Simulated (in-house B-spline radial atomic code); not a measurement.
# Ra III (Ra2+): [Xe] 4f14 5d10 6s2 6p6

Level of theory: Dirac-Kohn-Sham LDA exchange-only, spherical fractional occupations, Fermi nucleus of rms radius 5.7211 fm; calculated with an all-electron radial atomic-structure program (B-spline basis).

Effective charges: Z_r = [3n² - l(l+1)]/(2<r>) from the radius, Z_e = n√(-2ε) from the energy, and Slater's rules. Values are occupation-weighted means over j. An effective charge above Z reflects the relativistic contraction of the inner shells.

| shell | electrons | ε (eV) | <r> (bohr) | Z_r | Z_e | Slater |
| --- | --- | --- | --- | --- | --- | --- |
| 1s | 2 | -103830 | 0.01458 | 102.90 | 87.36 | 87.70 |
| 2s | 2 | -19074 | 0.0605 | 99.17 | 74.88 | 83.85 |
| 2p | 6 | -16337 | 0.05568 | 89.80 | 69.30 | 83.85 |
| 3s | 2 | -4737.8 | 0.1574 | 85.79 | 55.98 | 76.75 |
| 3p | 6 | -3955.1 | 0.1598 | 78.24 | 51.15 | 76.75 |
| 3d | 10 | -3117.9 | 0.1463 | 71.76 | 45.41 | 66.85 |
| 4s | 2 | -1168.9 | 0.344 | 69.76 | 37.08 | 60.25 |
| 4p | 6 | -908.92 | 0.367 | 62.67 | 32.69 | 60.25 |
| 4d | 10 | -600.32 | 0.3847 | 54.59 | 26.57 | 48.85 |
| 4f | 14 | -281.85 | 0.3884 | 46.35 | 18.21 | 37.45 |
| 5s | 2 | -251.78 | 0.7323 | 51.21 | 21.51 | 30.35 |
| 5p | 6 | -172.78 | 0.8224 | 44.38 | 17.82 | 30.35 |
| 5d | 10 | -79.556 | 0.9988 | 34.54 | 12.09 | 16.85 |
| 6s | 2 | -45.721 | 1.674 | 32.26 | 11.00 | 10.25 |
| 6p | 6 | -27.822 | 2.064 | 25.67 | 8.58 | 10.25 |

The least bound orbital is 6p3/2 at -25.89 eV, and it is also the most diffuse (<r> = 2.145 bohr).

Spin-orbit splittings of the orbital energies (j = l + 1/2 above j = l - 1/2 when positive): 2p 3072 eV, 3p 699 eV, 3d 145.1 eV, 4p 178.2 eV, 4d 33.11 eV, 4f 8.232 eV, 5p 39.35 eV, 5d 5.572 eV, 6p 5.787 eV.

For the 1s electron the small component carries 11.5 % of the norm, the zero-frequency Breit interaction raises the level by 437.3 eV, self-energy by 292.7 eV, and vacuum polarisation lowers it by 68.47 eV.

Run time: the calculation behind this took 2.8 s on one thread (processor not recorded).
